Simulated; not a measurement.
Zr, configuration [Kr] 4d2 5s2 (the NIST ground configuration).

All-electron calculation, Dirac Kohn-Sham, PBEsol, spin-unpolarised, spherical densities, point nucleus; open shells fill j = l - 1/2 first. Program: a radial shooting solver on a logarithmic mesh with Libxc functionals.

Energy parts (eV):
part                       energy
total                  -97876.992
kinetic                101140.955
electron-nucleus      -236274.061
Hartree                 40303.857
exchange-correlation    -3047.744

Orbitals (lengths in bohr, moments of r in powers of bohr; r(90%) holds 90 % of the orbital's charge):
\begin{tabular}{lrrrr}
orbital & occ. & eigenvalue (eV) & <r> & r(90%) \\ \hline
1s1/2 & 2 & -17805.42 & 0.03708 & 0.0664 \\
2s1/2 & 2 & -2466.728 & 0.1624 & 0.251 \\
2p1/2 & 2 & -2258.459 & 0.1387 & 0.227 \\
2p3/2 & 4 & -2172.689 & 0.1431 & 0.233 \\
3s1/2 & 2 & -403.9327 & 0.4586 & 0.679 \\
3p1/2 & 2 & -326.4247 & 0.4552 & 0.690 \\
3p3/2 & 4 & -312.7624 & 0.4657 & 0.706 \\
3d3/2 & 4 & -175.9952 & 0.4506 & 0.725 \\
3d5/2 & 6 & -173.4985 & 0.4542 & 0.731 \\
4s1/2 & 2 & -54.3652 & 1.213 & 1.77 \\
4p1/2 & 2 & -33.5714 & 1.348 & 2.01 \\
4p3/2 & 4 & -31.7896 & 1.380 & 2.06 \\
5s1/2 & 2 & -4.4509 & 3.714 & 5.51 \\
4d3/2 & 2 & -3.6536 & 2.286 & 3.80 \\
4d5/2 & 0 & -3.5252 & 2.315 & 3.85 \\
\end{tabular}

The highest occupied level is 4d3/2 at -3.654 eV. The density falls to 0.001 e/bohr^3 at r = 5.08 bohr. Summed over all electrons, <r^2> = 65.54 bohr^2, which gives a Langevin (diamagnetic) susceptibility term of -51.9 x 10^-6 cm^3/mol. For comparison, the ionisation energy in NIST's Atomic Spectra Database is 6.634 eV (measured). In exact Kohn-Sham theory the highest level is minus the ionisation energy, but local and semilocal functionals leave it too shallow, through self-interaction and a potential that decays too fast; potentials with the right tail come closer.

Beside tabulated values, note that spin-unpolarised runs miss the spin-polarisation part of the exchange energy of open shells.

Cost: the calculation behind this took 0.12 s (wall time) on one thread of Arm Neoverse V2. The host was shared, so the time is rough.
